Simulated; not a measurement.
A set of 12 reactions (ligand exchange), with CCSD(T)/CBS values in kJ/mol:

```json
{"reaction": "`O[SiH](F)[SiH](Cl)Cl` + `C[NH][GeH3]` → `C[N]([GeH3])[SiH](O)F` + `Cl[SiH2]Cl`", "ΔE": "-103.3"}
{"reaction": "`[AlH2][BH]O[SiH3]` + `OCF` → `FCOBO[SiH3]` + `[AlH3]`", "ΔE": "-175.1"}
{"reaction": "`CC[SiH2]CS` + H₂Te → `CC[SiH2][TeH]` + CH₃SH", "ΔE": "-70.0"}
{"reaction": "`[F][AlH][SiH2]Cl` + `C[SiH](N)Cl` → `C[SiH](Cl)N[SiH2]Cl` + `[F][AlH2]`", "ΔE": "-71.2"}
{"reaction": "`F[SiH]([SeH])O[SiH3]` + CH₃OH → `CO[SiH](F)O[SiH3]` + H₂Se", "ΔE": "-56.8"}
{"reaction": "`CC(C)(C)[NH][Zr]([F])([F])[F]` + H₂S → `[F][Zr]([F])([F])[SH]` + `CC(C)(C)N`", "ΔE": "-8.7"}
{"reaction": "`FB(F)O[SiH3]` + `CCBS` → `CCBS[SiH3]` + `OB(F)F`", "ΔE": "35.6"}
{"reaction": "`[AlH2][BH]O[SiH3]` + `N[SiH](N)Cl` → `N[SiH](Cl)N[SiH3]` + `O[BH][AlH2]`", "ΔE": "27.0"}
{"reaction": "`C[NH][Zr]([Cl])([Cl])[Cl]` + HBr → `[Cl][Zr]([Cl])([Cl])[Br]` + CH₃NH₂", "ΔE": "-77.5"}
{"reaction": "`O[SiH](I)[SiH2]F` + NH₃ → `N[SiH](O)[SiH2]F` + HI", "ΔE": "37.7"}
{"reaction": "`[SiH3]B[SiH3]` + `[SiH3]S` → `[SiH3]BS[SiH3]` + SiH₄", "ΔE": "-116.9"}
{"reaction": "`[AlH2][S][AlH][SiH3]` + PH₃ → `[SiH3][AlH][PH2]` + `[AlH2][SH]`", "ΔE": "80.7"}
```

Isolated molecules relaxed with PBE0-D4/def2-TZVP; ΔE leaves out vibrations. CCSD(T)/CBS is the MP2 limit (def2-TZVPP, def2-QZVPP) plus CCSD(T) − MP2 in def2-TZVPP, frozen cores. This one scheme is used for every species. Functionals use def2-TZVPP. B3LYP here is the variant with VWN-RPA as its local correlation; programs differ in this. Elements past krypton have def2 core potentials. For Br, Ge, I, Se, Te, Zr outer-core shells are correlated without core-valence functions, which leaves a few kJ/mol of doubt a bond. Scalar relativity is left out up to krypton. Each species was taken in one conformer, which may not be the lowest. Close contacts that the SMILES don't draw, and that count in the energies: H···Al 2.01 Å in `[AlH2][S][AlH][SiH3]`.

(1) Give the mean, mean absolute and largest difference (level minus CCSD(T)/CBS, kJ/mol) for: PBE-D4, r2SCAN-D4, B3LYP-D4, ωB97X-V, ωB97M-V, B2PLYP, r2SCAN, HF/def2-TZVPP, MP2/def2-TZVPP, SCS-MP2/def2-TZVPP, CCSD(T)/def2-TZVPP, MP2/def2-QZVPP, HF/CBS(def2), MP2/CBS(def2). (Estimate.)

The largest T1 diagnostic in the set is 0.018, for `[F][Zr]([F])([F])[SH]` (customary mark 0.02).

CCSD(T)/CBS is a level of theory with its own doubt, and the functionals carry their triple-zeta basis error, so these figures describe this set and don't rank the functionals.

## Answers

(1) The program gave:
```csv
level,mean,mean absolute,largest
PBE-D4,4.2,9.0,26.8
r2SCAN-D4,0.0,3.2,-8.9
B3LYP-D4,0.1,3.5,8.8
ωB97X-V,0.6,3.4,-7.1
ωB97M-V,-1.2,3.6,-7.6
B2PLYP,-1.8,4.4,-8.6
r2SCAN,-0.1,3.5,-11.5
HF/def2-TZVPP,-5.5,12.8,-21.2
MP2/def2-TZVPP,-3.1,4.5,-11.4
SCS-MP2/def2-TZVPP,-2.5,5.0,-9.5
CCSD(T)/def2-TZVPP,-0.7,3.5,-8.3
MP2/def2-QZVPP,-2.8,4.9,-10.8
HF/CBS(def2),-5.8,13.7,-22.9
MP2/CBS(def2),-2.5,5.6,-10.6
```

Wall-clock times of runs on species here (2 to 19 atoms): PBE-D4/def2-TZVPP single point (47 runs), 0.2 to 13 s each on 2 to 5 threads, plus one NVIDIA H100 GPU for 6 of the runs; B3LYP-D4/def2-TZVPP single point (47 runs), 0.25 to 13 s each on 2 to 5 threads, plus one NVIDIA H100 GPU for 6 of the runs; B97M-V/def2-TZVPP single point (39 runs), 0.55 to 20 s each on 2 to 5 threads, plus one NVIDIA H100 GPU for 2 of the runs; CCSD(T)/def2-QZVPP single point (15 runs), 2.6 to 87 s each on 2 to 4 threads, plus one NVIDIA H100 GPU for one of the runs; MP2/def2-QZVPP single point (32 runs), 3.4 to 48 s each on 2 to 5 threads, plus one NVIDIA H100 GPU for 6 of the runs; PBE0-D4/def2-TZVP vibrational analysis (37 runs), 1.5 s to 5.1 min each on 2 to 4 threads, plus one NVIDIA H100 GPU for 2 of the runs. They ran on various AMD EPYC, Arm Neoverse and Intel Xeon processors (where recorded). Some hosts and some GPUs were shared with other jobs. The program was a development build.
